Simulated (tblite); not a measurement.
Start geometry of `C(C/C([SiH2]F)=C(/C#N)[SiH3])#N` from a force field or distance geometry (Å):
```
atom  x, y, z in Å
N1    -1.5981   -2.9340    0.9101
C2    -1.1775   -2.1837    0.1227
C3    -0.5972   -1.2362   -0.8342
C4    -0.3801    0.1447   -0.2085
Si5   -1.9934    1.1587   -0.1394
F6    -3.0534    0.3519   -1.0456
C7     0.8084    0.6144    0.2628
Si8    2.4550   -0.2423    0.3134
C9     0.9668    1.9099    0.8386
N10    1.0409    2.9767    1.2929
H11   -1.2593   -1.1580   -1.7198
H12    0.3258   -1.6447   -1.2311
H13   -1.7461    2.4852   -0.7517
H14   -2.4635    1.2519    1.2490
H15    3.2586    0.1971   -0.8505
H16    2.2350   -1.7105    0.2034
H17    3.1712    0.0309    1.5780
```

**Question.** What comes out of this run: GFN2-xTB geometry optimisation, gas phase (tblite)?

**Answer.** 
```
atom  x, y, z in Å
N1    -0.9833   -2.9122    0.9027
C2    -0.7847   -2.1457    0.0788
C3    -0.5290   -1.1451   -0.9276
C4    -0.4237    0.1985   -0.2479
Si5   -1.9796    1.2802   -0.1579
F6    -3.0076    0.5882   -1.1937
C7     0.7361    0.5793    0.3204
Si8    2.3665   -0.4097    0.3515
C9     0.7936    1.8204    0.9732
N10    0.8864    2.8283    1.5165
H11   -1.3561   -1.1575   -1.6417
H12    0.3994   -1.4043   -1.4457
H13   -1.7309    2.6022   -0.7025
H14   -2.6214    1.2007    1.1412
H15    2.8179   -0.5143   -1.0421
H16    2.0804   -1.7297    0.9091
H17    3.3292    0.3326    1.1558
```

The energy falls by 31.5 kJ/mol over 110 L-BFGS steps, the largest force on an atom goes from 2.96 to 0.005 eV/Å, and the atoms move by 0.390 Å rms after alignment. The bond that changes most is C7–Si8 (fully substituted alkene carbon to SiH3 silicon), which lengthens by 0.050 Å. Bonds longer at the end by more than 0.005 Å: 2 of 16; shorter: 13. Among the angles that change most is Si8–C7–C9, from 108.0° to 114.6°. Among the dihedrals that turn most is C4–C7–Si8–H17, from -140° to -176°. Rotational constants go from 1118, 738.7, 496.7 to 1050, 821.6, 521.2 MHz. The orientation of the end geometry is arbitrary; only internal coordinates are fixed.

The run took 1.7 s wall on an Arm Neoverse N1 with one thread, no GPU, shared host.

Its GFN2-xTB frequencies are all real (lowest 33 cm⁻¹). The numbers are those of one conformer.

All values are computed, not measured.
